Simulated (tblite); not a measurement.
Compound: C2H8O4Si2.
Atom-mapped SMILES: `[CH3:1][O:2][C:3](=[O:4])[O:5][SiH2:6][O:7][SiH3:8]` (hydrogens: H9, H10, H11 on C1; H12, H13 on Si6; H14, H15, H16 on Si8)

Computed with GFN2-xTB (tblite), gas phase: L-BFGS steps from a force-field or distance-geometry start until the largest atomic force falls under 0.01 eV/Å.

Step 26: E = -769.7262 eV
```
atom  x, y, z in Å  |  force x, y, z in eV/Å
C1      3.7449    0.4459    0.2040   -0.024   0.022   0.020
O2      2.4000    0.7307    0.5704   -0.014   0.015   0.030
C3      1.4706    0.0252   -0.0626    0.015  -0.002  -0.021
O4      1.7003   -0.8065   -0.8974   -0.015  -0.014  -0.005
O5      0.2699    0.3563    0.3404   -0.003  -0.027  -0.024
Si6    -0.9846   -0.4553   -0.3746   -0.004  -0.014  -0.015
O7     -2.2416    0.2148    0.3647   -0.002  -0.017  -0.018
Si8    -3.8674    0.1156    0.3720    0.007  -0.009  -0.007
H9      4.3554    1.1083    0.8124    0.032  -0.020  -0.022
H10     3.9819   -0.6005    0.4107    0.000   0.042  -0.022
H11     3.8972    0.6433   -0.8595    0.013  -0.021   0.037
H12    -0.9047   -1.8706   -0.0502    0.012   0.009   0.009
H13    -1.0207   -0.1580   -1.7978    0.015   0.011   0.012
H14    -4.2540    1.1061    1.3671    0.015   0.004   0.001
H15    -4.3323    0.4099   -0.9806   -0.024   0.031  -0.006
H16    -4.2224   -1.2563    0.7239   -0.022  -0.010   0.031
```

Step 27: E = -769.7266 eV
```
atom  x, y, z in Å  |  force x, y, z in eV/Å
C1      3.7432    0.4466    0.2048   -0.011   0.024   0.021
O2      2.3994    0.7320    0.5715   -0.029   0.021   0.040
C3      1.4706    0.0258   -0.0618    0.005   0.012  -0.015
O4      1.7011   -0.8056   -0.8966   -0.016  -0.018  -0.005
O5      0.2694    0.3566    0.3405    0.003  -0.038  -0.032
Si6    -0.9829   -0.4571   -0.3763   -0.019  -0.012  -0.019
O7     -2.2417    0.2115    0.3615    0.004  -0.014  -0.015
Si8    -3.8675    0.1160    0.3724    0.012  -0.003  -0.002
H9      4.3574    1.1067    0.8108    0.029   0.003  -0.003
H10     3.9795   -0.5988    0.4109    0.006   0.001  -0.014
H11     3.8947    0.6432   -0.8579    0.018  -0.014  -0.002
H12    -0.9035   -1.8727   -0.0521    0.016   0.014   0.009
H13    -1.0193   -0.1598   -1.8000    0.019   0.010   0.021
H14    -4.2529    1.1071    1.3679    0.019   0.002  -0.002
H15    -4.3326    0.4124   -0.9792   -0.029   0.029  -0.012
H16    -4.2224   -1.2550    0.7264   -0.028  -0.016   0.030
```

**Question.** Estimate the geometry and energy of step 28. (The exact step hangs on the optimiser's Hessian estimate; all steps are aligned on step 27, rigid shifts and turns removed.)

**Answer.** E = -769.7271 eV, largest force 0.048 eV/Å
```
atom  x, y, z in Å  |  force x, y, z in eV/Å
C1      3.7412    0.4478    0.2059    0.005   0.019   0.015
O2      2.3983    0.7335    0.5732   -0.033   0.015   0.032
C3      1.4707    0.0265   -0.0613   -0.007   0.017  -0.004
O4      1.7015   -0.8050   -0.8958   -0.005  -0.015  -0.005
O5      0.2688    0.3561    0.3400    0.005  -0.035  -0.030
Si6    -0.9815   -0.4592   -0.3784   -0.025  -0.010  -0.018
O7     -2.2417    0.2078    0.3579    0.006  -0.008  -0.009
Si8    -3.8675    0.1163    0.3727    0.008   0.000   0.001
H9      4.3599    1.1051    0.8093    0.022   0.024   0.017
H10     3.9773   -0.5969    0.4107    0.008  -0.033  -0.003
H11     3.8927    0.6429   -0.8562    0.016  -0.002  -0.033
H12    -0.9020   -1.8745   -0.0537    0.018   0.009   0.009
H13    -1.0176   -0.1611   -1.8017    0.021   0.010   0.017
H14    -4.2512    1.1081    1.3687    0.024  -0.001  -0.005
H15    -4.3334    0.4156   -0.9780   -0.032   0.024  -0.011
H16    -4.2229   -1.2539    0.7295   -0.030  -0.015   0.026
```

The energy changes by -0.0004 eV. The first-order estimate −F·Δx gives -0.0006 eV and the mean of the old and new forces, exact on a quadratic surface, -0.0004 eV. The step makes an angle of 66° with the force vector and moves no atom by more than 0.005 Å.

What follows is the cost of the whole relaxation. Time: 0.96 s of wall time. Hardware: Arm Neoverse N1, one thread, no GPU, on a shared host.
